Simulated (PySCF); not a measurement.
How do the members of this family differ from one of them?

PySCF, CAM-B3LYP/def2-SVPD, density fitting, gas phase; each molecule at its own PBE0-D3(BJ)/def2-SVP geometry, one conformer. Singlet excitations by full TDDFT with frozen cores, triplets by Tamm–Dancoff TDDFT and ionisation energies by ΔSCF, from the lowest of the holes tried. 

Torsions of the conformers computed, which needn't be the lowest (atom-mapped SMILES):
- `[CH2:1]=[N:2][c:3]1[cH:4][cH:5][o:6][cH:7]1`: C1–N2–C3–C4 -143°
- `[CH3:1][CH2:2][CH2:3][c:4]1[cH:5][cH:6][o:7][cH:8]1`: C1–C2–C3–C4 -62°, C2–C3–C4–C5 -64°
- `[CH3:1][O:2][CH2:3][c:4]1[cH:5][cH:6][o:7][cH:8]1`: C1–O2–C3–C4 -67°, O2–C3–C4–C5 -52°
- `[CH2:1]=[C:2]([CH3:3])[c:4]1[cH:5][cH:6][o:7][cH:8]1`: C1–C2–C4–C5 0°
- `[CH3:1][O:2][B:3]([O:4][CH3:5])[c:6]1[cH:7][cH:8][o:9][cH:10]1`: C1–O2–B3–O4 180°, O2–B3–O4–C5 0°, O2–B3–C6–C7 -178°
- `[CH3:1][Si:2]([CH3:3])([CH3:4])[O:5][c:6]1[cH:7][cH:8][o:9][cH:10]1`: C1–Si2–O5–C6 -178°, Si2–O5–C6–C7 -5°
- `[cH:1]1[cH:2][o:3][c:4](-[c:5]2[cH:6][cH:7][o:8][cH:9]2)[cH:10]1`: O3–C4–C5–C6 180°
- `[GeH3:1][O:2][c:3]1[cH:4][cH:5][o:6][cH:7]1`: Ge1–O2–C3–C4 180°
- `[cH:1]1[cH:2][c:3]([CH:4]2[CH2:5][CH2:6]2)[cH:7][o:8]1`: C2–C3–C4–C5 36°
- `[SiH3:1][CH2:2][c:3]1[cH:4][cH:5][o:6][cH:7]1`: Si1–C2–C3–C4 74°
- `[cH:1]1[cH:2][s:3][c:4](-[c:5]2[cH:6][cH:7][o:8][cH:9]2)[cH:10]1`: S3–C4–C5–C6 180°
- `[CH3:1][C:2]([CH3:3])([CH3:4])[c:5]1[cH:6][cH:7][o:8][cH:9]1`: C1–C2–C5–C6 60°
- `[SiH3:1][O:2][c:3]1[cH:4][cH:5][o:6][cH:7]1`: Si1–O2–C3–C4 0°
- `[CH3:1][N:2]([CH3:3])[c:4]1[cH:5][cH:6][o:7][cH:8]1`: C1–N2–C4–C5 29°
- `[CH3:1][CH2:2][c:3]1[cH:4][cH:5][o:6][cH:7]1`: C1–C2–C3–C4 -65°

Reference: `C=Nc1ccoc1`, with HOMO energy -7.84 eV, LUMO energy 0.04 eV, lowest singlet excitation 4.42 eV, lowest triplet excitation 3.34 eV, mean polarisability 68.3 au, dipole moment 1.23 D and vertical ionisation energy 8.60 eV.

Changes against it:

| molecule | Δ HOMO energy (eV) | Δ LUMO energy (eV) | Δ lowest singlet excitation (eV) | Δ lowest triplet excitation (eV) | Δ mean polarisability (au) | Δ dipole moment (D) | Δ vertical ionisation energy (eV) |
| --- | --- | --- | --- | --- | --- | --- | --- |
| COCc1ccoc1 | -0.23 | +1.14 | +1.85 | +0.73 | +7.3 | -0.54 | +0.26 |
| C[Si](C)(C)Oc1ccoc1 | +0.46 | +1.00 | +1.42 | +0.51 | +42.8 | +0.93 | -0.53 |
| c1coc(-c2ccoc2)c1 | +0.64 | +0.43 | +0.67 | -0.12 | +29.5 | -0.12 | -0.75 |
| [GeH3][O]c1ccoc1 | +0.31 | +0.59 | +1.00 | +0.62 | +12.2 | +0.23 | -0.33 |
| c1cc(C2CC2)co1 | +0.21 | +1.36 | +1.70 | +0.66 | +11.7 | -0.19 | -0.25 |
| [SiH3]Cc1ccoc1 | +0.05 | +1.10 | +1.67 | +0.64 | +18.6 | -0.40 | -0.09 |
| c1csc(-c2ccoc2)c1 | +0.54 | -0.05 | +0.23 | -0.33 | +44.0 | -0.17 | -0.71 |
| CC(C)(C)c1ccoc1 | +0.03 | +1.22 | +1.83 | +0.73 | +26.3 | -0.27 | -0.09 |
| [SiH3]Oc1ccoc1 | +0.18 | +0.92 | +1.48 | +0.52 | +8.9 | +0.17 | -0.17 |
| CN(C)c1ccoc1 | +1.05 | +1.23 | +0.94 | +0.45 | +13.6 | +0.52 | -1.16 |
| CCc1ccoc1 | +0.03 | +1.30 | +1.81 | +0.70 | +3.3 | -0.25 | 0.00 |

Rows whose labels were lost:

```json
{"row": "P", "Δ HOMO energy (eV)": "+0.20", "Δ LUMO energy (eV)": "+0.52", "Δ lowest singlet excitation (eV)": "+1.22", "Δ lowest triplet excitation (eV)": "+0.07", "Δ mean polarisability (au)": "+17.3", "Δ dipole moment (D)": "-0.87", "Δ vertical ionisation energy (eV)": "-0.27"}
{"row": "Q", "Δ HOMO energy (eV)": "+0.03", "Δ LUMO energy (eV)": "+1.28", "Δ lowest singlet excitation (eV)": "+1.78", "Δ lowest triplet excitation (eV)": "+0.70", "Δ mean polarisability (au)": "+14.7", "Δ dipole moment (D)": "-0.24", "Δ vertical ionisation energy (eV)": "-0.04"}
{"row": "R", "Δ HOMO energy (eV)": "-0.18", "Δ LUMO energy (eV)": "+0.83", "Δ lowest singlet excitation (eV)": "+1.53", "Δ lowest triplet excitation (eV)": "+0.60", "Δ mean polarisability (au)": "+24.3", "Δ dipole moment (D)": "-0.02", "Δ vertical ionisation energy (eV)": "+0.16"}
```

Which row belongs to which of `CCCc1ccoc1`, `C=C(C)c1ccoc1` and `COB(OC)c1ccoc1`?

P = `C=C(C)c1ccoc1`, Q = `CCCc1ccoc1` and R = `COB(OC)c1ccoc1`. P and Q are told apart most clearly by the LUMO energy (+0.52 against +1.28 eV); P and R are told apart most clearly by the mean polarisability (+17.3 against +24.3 au); Q and R are told apart most clearly by the mean polarisability (+14.7 against +24.3 au); Q comes close to the labelled row of `[SiH3]Cc1ccoc1` in every column.

Which row has the smallest HOMO–LUMO gap and which the largest, and does the HOMO or the LUMO shift more there?

Smallest, counted from the reference: `c1csc(-c2ccoc2)c1`, -0.59 eV (HOMO +0.54, LUMO -0.05), the larger shift being that of the HOMO. Largest: `COCc1ccoc1`, +1.37 eV (HOMO -0.23, LUMO +1.14), the larger shift being that of the LUMO.

Fit a straight line for the change of the lowest singlet excitation against that of the lowest triplet excitation over the labelled rows, and test it on P, Q and R.

Over the 11 labelled rows the slope is 1.37 eV/eV, the intercept +0.69 eV, r = 0.90 and the standard error 0.25 eV. P: predicted +0.79, computed +1.22 eV; Q: predicted +1.65, computed +1.78 eV; R: predicted +1.51, computed +1.53 eV. The mean miss is 0.19 eV, against 0.25 eV for guessing the labelled rows' mean: the line helps only a little.

Time and hardware: 15 timed runs behind this (TDDFT CAM-B3LYP/def2-SVPD; inputs of 12 to 22 atoms) needed 50 s to 7.3 min of wall time each (median 2.1 min), on one thread (processor not recorded).
